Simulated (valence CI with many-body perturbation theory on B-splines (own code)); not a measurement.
**Rg39+: E2, M1 decay**

Level of theory: configuration interaction combined with many-body perturbation theory (CI+MBPT): four valence electrons over a frozen Dirac-Fock core [Xe] 4f14, a basis of 9 s, 9 p, 10 d, 8 f, 5 g, 3 h, 1 i functions for each j, with the one-electron correlation potential Σ1, the two-electron term Σ2, the three-electron term Σ3, Breit, model QED; selected CI, second order for the rest (own B-spline code, finite nucleus).

The last digits are not significant, and no measured levels were compared; by estimate large intervals hold to a few tenths of a per cent, small ones and those within an open d or f shell to about a per cent. The list stops below the first excitations out of the core. Only levels of the ground parity were solved; by the run's estimate the other parity begins above the list, which can be wrong where configurations are misplaced. The start configuration was taken from a lighter ion of the sequence.

Lines 51 to 100 of 103 in falling wavelength, among levels below 1039900 cm⁻¹, chosen from the decays that carry over 1 % of a level's rate. Wavelengths and rates use the calculated energies. Electric multipoles are in the length gauge, E1 and E2 with the static RPA response of the core. Weak lines are less certain than strong ones. Lines between different terms over intervals too small for the method are left out, as are lines whose strength nearly cancels. The highest levels of a list are the least certain.

Levels are named by their leading jj configuration (3d3/2^4 stands for four electrons in 3d with j = 3/2), which in mixed levels can hold well under half, so a name can repeat and another be missing. Letters in brackets count levels of one name in rising energy.

| λ vac (nm) | Upper | Lower | Type | A (s⁻¹) | Branch % |
| --- | --- | --- | --- | --- | --- |
| 32.68 | (5d3/2^2 5d5/2^2) J=3 [b] | (5d3/2^3 5d5/2) J=2 | M1 | 8.34e+03 | 2.6 |
| 32.30 | (5d3/2 5d5/2^3) J=3 [b] | (5d3/2^2 5d5/2^2) J=2 [b] | M1 | 1.14e+05 | 17.2 |
| 32.15 | (5d3/2^2 5d5/2^2) J=4 [b] | (5d3/2^3 5d5/2) J=2 | E2 | 1.14e+03 | 1.1 |
| 32.13 | (5d3/2 5d5/2^3) J=2 [a] | (5d3/2^2 5d5/2^2) J=3 [b] | M1 | 2.59e+05 | 29.9 |
| 32.11 | (5d3/2 5d5/2^3) J=5 | (5d3/2^2 5d5/2^2) J=5 | M1 | 1.52e+05 | 26.4 |
| 32.06 | (5d3/2 5d5/2^3) J=1 [b] | (5d3/2^2 5d5/2^2) J=2 [c] | M1 | 2.36e+05 | 30.1 |
| 32.05 | (5d3/2 5d5/2^3) J=3 [b] | (5d3/2^2 5d5/2^2) J=4 [b] | M1 | 8.84e+04 | 13.3 |
| 31.91 | (5d3/2^2 5d5/2^2) J=3 [b] | (5d3/2^3 5d5/2) J=4 | M1 | 2.39e+05 | 73.7 |
| 31.90 | (5d3/2^2 5d5/2^2) J=2 [b] | (5d3/2^3 5d5/2) J=2 | M1 | 1.36e+05 | 85.0 |
| 31.90 | (5d3/2^2 5d5/2^2) J=2 [b] | (5d3/2^3 5d5/2) J=2 | E2 | 1.71e+03 | 1.1 |
| 31.85 | (5d3/2 5d5/2^3) J=3 [c] | (5d3/2^2 5d5/2^2) J=2 [c] | M1 | 1.76e+05 | 30.6 |
| 31.81 | (5d3/2 5d5/2^3) J=6 | (5d3/2^2 5d5/2^2) J=5 | M1 | 2.56e+05 | 53.9 |
| 31.55 | (5d3/2 5d5/2^3) J=3 [b] | (5d3/2^2 5d5/2^2) J=3 [b] | M1 | 2.56e+05 | 38.5 |
| 31.46 | (5d3/2 5d5/2^3) J=3 [a] | (5d3/2^2 5d5/2^2) J=2 [a] | M1 | 6.49e+05 | 56.8 |
| 31.43 | (5d3/2 5d5/2^3) J=2 [a] | (5d3/2^2 5d5/2^2) J=1 | M1 | 9.14e+04 | 10.5 |
| 31.41 | (5d3/2^2 5d5/2^2) J=4 [b] | (5d3/2^3 5d5/2) J=4 | M1 | 1.90e+03 | 1.8 |
| 31.04 | (5d3/2^3 5d5/2) J=2 | (5d3/2^4) J=0 | E2 | 2.15e+03 | 74.3 |
| 30.97 | (5d3/2 5d5/2^3) J=2 [b] | (5d3/2^2 5d5/2^2) J=2 [c] | M1 | 2.74e+05 | 49.2 |
| 30.67 | (5d3/2 5d5/2^3) J=5 | (5d3/2^2 5d5/2^2) J=4 [a] | M1 | 9.66e+04 | 16.8 |
| 30.40 | (5d3/2 5d5/2^3) J=1 [a] | (5d3/2^2 5d5/2^2) J=0 [a] | M1 | 4.93e+05 | 35.9 |
| 30.26 | (5d3/2 5d5/2^3) J=1 [a] | (5d3/2^2 5d5/2^2) J=2 [a] | M1 | 5.56e+05 | 40.5 |
| 29.61 | (5d3/2^2 5d5/2^2) J=2 [c] | (5d3/2^3 5d5/2) J=3 | M1 | 3.91e+05 | 73.3 |
| 29.33 | (5d3/2 5d5/2^3) J=0 | (5d3/2^2 5d5/2^2) J=1 | M1 | 5.12e+05 | 98.7 |
| 29.32 | (5d3/2 5d5/2^3) J=2 [a] | (5d3/2^2 5d5/2^2) J=3 [a] | M1 | 2.20e+05 | 25.3 |
| 29.09 | (5d3/2 5d5/2^3) J=1 [b] | (5d3/2^2 5d5/2^2) J=2 [b] | M1 | 1.66e+04 | 2.1 |
| 28.96 | (5d3/2^2 5d5/2^2) J=2 [c] | (5d3/2^3 5d5/2) J=2 | M1 | 1.35e+05 | 25.4 |
| 28.83 | (5d3/2 5d5/2^3) J=3 [b] | (5d3/2^2 5d5/2^2) J=3 [a] | M1 | 6.63e+04 | 10.0 |
| 28.71 | (5d3/2 5d5/2^3) J=3 [c] | (5d3/2^2 5d5/2^2) J=4 [b] | M1 | 2.86e+04 | 5.0 |
| 28.61 | (5d3/2 5d5/2^3) J=3 [b] | (5d3/2^2 5d5/2^2) J=4 [a] | M1 | 7.32e+04 | 11.0 |
| 28.57 | (5d3/2^2 5d5/2^2) J=4 [c] | (5d3/2^3 5d5/2) J=3 | M1 | 1.42e+05 | 96.7 |
| 28.49 | (5d3/2 5d5/2^3) J=4 [b] | (5d3/2^2 5d5/2^2) J=4 [b] | M1 | 6.04e+03 | 1.0 |
| 28.21 | (5d3/2^2 5d5/2^2) J=2 [b] | (5d3/2^3 5d5/2) J=1 | M1 | 1.53e+04 | 9.6 |
| 28.19 | (5d3/2 5d5/2^3) J=2 [b] | (5d3/2^2 5d5/2^2) J=2 [b] | M1 | 1.61e+04 | 2.9 |
| 28.10 | (5d3/2 5d5/2^3) J=4 [b] | (5d3/2^2 5d5/2^2) J=3 [b] | M1 | 1.62e+05 | 27.8 |
| 27.93 | (5d3/2 5d5/2^3) J=1 [b] | (5d3/2^2 5d5/2^2) J=1 | M1 | 1.25e+05 | 15.9 |
| 27.71 | (5d3/2 5d5/2^3) J=3 [b] | (5d3/2^2 5d5/2^2) J=2 [a] | M1 | 1.49e+04 | 2.2 |
| 27.61 | (5d3/2 5d5/2^3) J=2 [b] | (5d3/2^2 5d5/2^2) J=3 [b] | M1 | 4.60e+04 | 8.3 |
| 27.09 | (5d3/2 5d5/2^3) J=2 [b] | (5d3/2^2 5d5/2^2) J=1 | M1 | 1.06e+05 | 19.0 |
| 26.74 | (5d3/2 5d5/2^3) J=4 [b] | (5d3/2^2 5d5/2^2) J=5 | M1 | 1.88e+05 | 32.3 |
| 26.14 | (5d3/2^2 5d5/2^2) J=2 [d] | (5d3/2^3 5d5/2) J=3 | M1 | 7.39e+03 | 23.1 |
| 26.14 | (5d3/2^2 5d5/2^2) J=2 [d] | (5d3/2^3 5d5/2) J=3 | E2 | 3.56e+03 | 11.1 |
| 26.10 | (5d3/2 5d5/2^3) J=3 [c] | (5d3/2^2 5d5/2^2) J=3 [a] | M1 | 3.49e+04 | 6.1 |
| 25.92 | (5d3/2 5d5/2^3) J=4 [b] | (5d3/2^2 5d5/2^2) J=3 [a] | M1 | 1.01e+04 | 1.7 |
| 25.74 | (5d3/2 5d5/2^3) J=4 [b] | (5d3/2^2 5d5/2^2) J=4 [a] | M1 | 4.64e+04 | 7.9 |
| 25.63 | (5d3/2^2 5d5/2^2) J=2 [d] | (5d3/2^3 5d5/2) J=2 | M1 | 1.46e+04 | 45.7 |
| 25.63 | (5d3/2^2 5d5/2^2) J=2 [d] | (5d3/2^3 5d5/2) J=2 | E2 | 1.17e+03 | 3.7 |
| 25.51 | (5d3/2 5d5/2^3) J=2 [b] | (5d3/2^2 5d5/2^2) J=3 [a] | M1 | 7.83e+04 | 14.1 |
| 25.41 | (5d3/2 5d5/2^3) J=1 [b] | (5d3/2^2 5d5/2^2) J=0 [a] | M1 | 4.23e+04 | 5.4 |
| 25.31 | (5d3/2 5d5/2^3) J=1 [b] | (5d3/2^2 5d5/2^2) J=2 [a] | M1 | 1.37e+05 | 17.4 |
| 23.19 | (5d3/2^2 5d5/2^2) J=2 [d] | (5d3/2^3 5d5/2) J=1 | M1 | 1.06e+03 | 3.3 |

Cost: the calculation behind this needed 2.3 min of wall time on one thread of Intel Xeon Platinum 8375C (Ice Lake). The host was shared with other jobs, which can slow a run.
